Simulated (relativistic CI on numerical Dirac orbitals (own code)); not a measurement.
Rf65+: q coefficients and field-shift factors

Computed by Dirac-Coulomb-Breit CI, orbitals from a KLI potential per configuration, derivatives by finite differences, unscaled Slater integrals, QED left out (own radial code, finite nucleus).

Configurations in the expansion (outside the closed core [Ar] 3d10): 4s²4p⁶4d³, 4s²4p⁶4d²4f, 4s²4p⁵4d⁴, 4s²4p⁶4d4f², 4s4p⁶4d⁴, 4p⁶4d⁵, 4s²4p⁶4d4f5s, 4s²4p⁶4d²5s. Levels of other configurations are missing.

With x = (α/α₀)² − 1 an excitation energy changes as ω = ω₀ + qx; K = 2q/ω₀ is the relative enhancement. Terms are leading LS components, so labels can repeat. The field-shift factor is F = δν/δ⟨r²⟩ for the transition from the lowest level.

Lowest level 4s²4p⁶4d³ ²D3/2.

```csv
Level,ω₀ (cm⁻¹),q (cm⁻¹),F (GHz/fm²)
4s²4p⁶4d³ ⁴F5/2,841061,928100,150
4s²4p⁶4d³ ⁴P3/2,868540,926900,149
4s²4p⁶4d³ ²H9/2,897659,922200,153
4s²4p⁶4d³ ⁴P1/2,898119,927600,147
4s²4p⁶4d³ ²G7/2,899980,927800,150
4s²4p⁶4d³ ²D5/2,1026633,937600,152
4s²4p⁶4d³ ⁴F7/2,1726764,1.855e+06,300
4s²4p⁶4d³ ⁴F9/2,1757230,1.855e+06,303
4s²4p⁶4d³ ⁴P3/2,1775693,1.859e+06,296
4s²4p⁶4d³ ²P1/2,1792689,1.859e+06,297
4s²4p⁶4d³ ⁴P5/2,1793699,1.856e+06,293
4s²4p⁶4d³ ²H11/2,1808302,1.852e+06,306
4s²4p⁶4d³ ²F7/2,1849081,1.855e+06,299
```

At this charge energies of transitions that change n are usually good to better than 1 %, and those within a shell (Δn = 0) to a few per cent.

Question: Which transition from the lowest level has the largest |K|?

Answer: 4s²4p⁶4d³ ⁴F5/2 at 841061 cm⁻¹, K = 2.21.
